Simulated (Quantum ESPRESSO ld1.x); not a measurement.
All-electron atom: the polonium ion Po+ in [Hg] 6p2 7p1 (not the ground configuration). Method: Dirac Kohn-Sham, revPBE, spin-unpolarised, spherical densities, point nucleus; open shells fill j = l - 1/2 first; computed with ld1.x of Quantum ESPRESSO 7.5.

Unscreened Slater integrals over Kohn-Sham orbitals (hartree). Large and small components are both included. Empty in this configuration: 6p3/2, 7p3/2.

integral             value
F0(7p3/2,7p3/2)    0.13669
F2(7p3/2,7p3/2)   0.076719
F0(7p3/2,7p1/2)    0.14087
G2(7p3/2,7p1/2)   0.077311
F0(7p3/2,6p3/2)    0.16987
F2(7p3/2,6p3/2)   0.044158
G0(7p3/2,6p3/2)  0.0090831
G2(7p3/2,6p3/2)   0.012510
F0(7p3/2,6p1/2)    0.17194
G2(7p3/2,6p1/2)   0.013062
F0(7p3/2,6s1/2)    0.17454
G1(7p3/2,6s1/2)   0.017082
F0(7p1/2,7p1/2)    0.14575
F0(7p1/2,6p3/2)    0.17928
G2(7p1/2,6p3/2)   0.012820
F0(7p1/2,6p1/2)    0.18144
G0(7p1/2,6p1/2)  0.0086204
F0(7p1/2,6s1/2)    0.18417
G1(7p1/2,6s1/2)   0.014414
F0(6p3/2,6p3/2)    0.34581
F2(6p3/2,6p3/2)    0.18820
F0(6p3/2,6p1/2)    0.36409
G2(6p3/2,6p1/2)    0.19160
F0(6p3/2,6s1/2)    0.38627
G1(6p3/2,6s1/2)    0.22823
F0(6p1/2,6p1/2)    0.38681
F0(6p1/2,6s1/2)    0.41527
G1(6p1/2,6s1/2)    0.27871
F0(6s1/2,6s1/2)    0.45319

Cost: the calculation behind this took 0.86 s on one thread (processor not recorded).
